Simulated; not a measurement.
Geometry (Å), basis 6-31G:
```xyz
4

As     0.01442     0.01991     0.05382
H     -0.74882    -1.03351    -0.75816
H     -1.19083     1.15022    -0.50923
H      1.46393    -0.77366    -0.50868
```

Output of a run of the program:

```
WARN dft: RAYON_NUM_THREADS=1 ignored (pool sized by the plan → 1); use --threads N
Functional definition: HF
integrals: 0.01 GiB planned
348 factors; integrals over basis functions are off by at most 3.8e-4 eV
mean field: 0.09 GiB planned
mean field evaluation 1: about -60829.6286 eV, gradient 8.4e0 eV
mean field evaluation 2: about -60829.7007 eV, gradient 8.4e0 eV
mean field evaluation 4: about -60830.2503 eV, gradient 1.3e0 eV
mean field evaluation 8: about -60830.3005 eV, gradient 1.6e-1 eV
mean field evaluation 16: about -60829.6282 eV, gradient 8.4e0 eV
mean field evaluation 32: about -60826.8090 eV, gradient 2.1e-1 eV
mean field evaluation 64: about -60826.8122 eV, gradient 7.8e-4 eV
mean field -60830.30230321 eV, -2235.4723773832 hartree, gradient 1.3e-6 eV, S^2 0.787359; 1 other end points of the search recorded, 0 dependent functions left out
determinant -60830.30230321 eV, -2235.4723773832 hartree, with singles and doubles -60832.66280915 eV, -2235.5591243763 hartree
determinant -60826.81224390 eV, -2235.3441200693 hartree, with singles and doubles -60829.37162869 eV, -2235.4381757254 hartree
14 core orbitals not correlated
reference -60830.30230321 eV, -2235.4723773832 hartree; 5, 4 occupied and 16, 17 virtual orbitals, 348 factors
second order -1.74796168 eV of doubles, -0.00000000 eV of singles
coupled cluster: 0.06 GiB planned
cycle   1  -2.36842676 eV  change   -1.2e-1 eV  update   9.7e-3
cycle   2  -2.37490207 eV  change   -6.5e-3 eV  update   2.3e-3
cycle   3  -2.37713875 eV  change   -2.2e-3 eV  update   8.8e-4
cycle   4  -2.37784993 eV  change   -7.1e-4 eV  update   3.7e-4
cycle   5  -2.37800387 eV  change   -1.5e-4 eV  update   1.7e-4
cycle   6  -2.37801358 eV  change   -9.7e-6 eV  update   6.5e-5
cycle   7  -2.37799059 eV  change    2.3e-5 eV  update   2.0e-5
cycle   8  -2.37798487 eV  change    5.7e-6 eV  update   6.4e-6
perturbative correction -0.03880550 eV, -0.0014260759 hartree
Total energy: -60832.71909358 eV, -2235.5611927912 hartree
```

**Question.** Write an input that produces this run.

**Answer.** This is not unique; one that fits is 
Input:
```yaml
crystal:
  periodic: [false, false, false]
  atoms:
    - {symbol: As, position_ang: [0.01441546, 0.01990738, 0.05382047]}
    - {symbol: H, position_ang: [-0.74881584, -1.03350634, -0.75816386]}
    - {symbol: H, position_ang: [-1.19082544, 1.15022297, -0.50923401]}
    - {symbol: H, position_ang: [1.46393108, -0.77366026, -0.50867770]}
basis:
  gaussian:
    orbitals: 6-31G
total_charge: -1
magnetization: {spin_polarized: true, initial_magnetization: 1}
correlation: {method: ccsd_t, electrons: outside_noble_gas}
```
